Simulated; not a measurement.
Results of a calculation; reference values are marked as such.
All-electron atom: Fm in [Rn] 5f12 7s2. Level of theory: Dirac Kohn-Sham, LDA (Slater exchange, Perdew-Wang correlation), spin-unpolarised, spherical densities, point nucleus; open shells are shared between the two j in proportion to 2j + 1 (a radial shooting solver on a logarithmic mesh with Libxc functionals).

Unscreened Slater integrals over Kohn-Sham orbitals (cm^-1). Large and small components are both included.

integral          value
F0(5f7/2,5f7/2)  175590
F2(5f7/2,5f7/2)   85106
F4(5f7/2,5f7/2)   55071
F6(5f7/2,5f7/2)   40282
F0(5f7/2,7s1/2)   66889
G3(5f7/2,7s1/2)  3543.6
F0(5f7/2,5f5/2)  179150
F2(5f7/2,5f5/2)   87071
F4(5f7/2,5f5/2)   56421
G2(5f7/2,5f5/2)   86917
G4(5f7/2,5f5/2)   56342
G6(5f7/2,5f5/2)   41245
F0(5f7/2,6p3/2)  133380
F2(5f7/2,6p3/2)   55879
G2(5f7/2,6p3/2)   35638
G4(5f7/2,6p3/2)   26087
F0(7s1/2,7s1/2)   52270
F0(7s1/2,5f5/2)   67108
G3(7s1/2,5f5/2)  3174.0
F0(7s1/2,6p3/2)   64806
G1(7s1/2,6p3/2)  8008.1
F0(5f5/2,5f5/2)  182890
F2(5f5/2,5f5/2)   89234
F4(5f5/2,5f5/2)   57927
F0(5f5/2,6p3/2)  134900
F2(5f5/2,6p3/2)   55367
G2(5f5/2,6p3/2)   33834
G4(5f5/2,6p3/2)   25005
F0(6p3/2,6p3/2)  116510
F2(6p3/2,6p3/2)   63094

Cost: the run behind this took 0.23 s (wall time) on one thread (processor not recorded).
